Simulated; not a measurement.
Consider the isomerisation: `CB(O)[SiH3]` → `C[SiH2]BO`.

Isolated molecules relaxed with PBE0-D4/def2-TZVP; ΔE leaves out vibrations. CCSD(T)/CBS is the MP2 limit (def2-TZVPP, def2-QZVPP) plus CCSD(T) − MP2 in def2-TZVPP, frozen cores. DFT in def2-TZVPP. Each species was taken in one conformer, which may not be the lowest.

Question: Is it downhill or uphill in electronic energy at CCSD(T)/CBS, and by how much? (An estimate is asked.)

Answer: the program gave: Uphill: ΔE = +3.2 kcal/mol.

Question: What do these levels give: r2SCANh-D4, ωB97M-V, PBE-QIDH, PBE, r2SCAN0, CCSD/def2-SVP? (An estimate is asked.)

Answer: Computed: r2SCANh-D4 4.1, ωB97M-V 3.5, PBE-QIDH 3.5, PBE 4.3, r2SCAN0 3.9, CCSD/def2-SVP 4.7 kcal/mol.

Largest T1 diagnostic among the species: 0.013.

Leaving LDA and LC-ωPBE aside and taking each functional with its dispersion term where it has one, the values, not all of them listed here, spread over 1.7 kcal/mol, from B2PLYP to B97M-V. LDA lies +1.4 kcal/mol from PBE without D4. At CCSD(T), def2-SVP lies +1.7 kcal/mol from the extrapolated value and def2-TZVPP +0.2 kcal/mol.

Wall-clock times of runs on species here (11 atoms): LC-wPBE/def2-TZVPP single point (2 runs), 3.5 to 3.8 s each; CCSD(T)/def2-TZVPP single point (2 runs), 4.9 to 7.1 min each. They ran on 2 threads of Arm Neoverse V1 or Intel Xeon Platinum 8259CL. The hosts were shared, so the times are rough. The program was a development build.
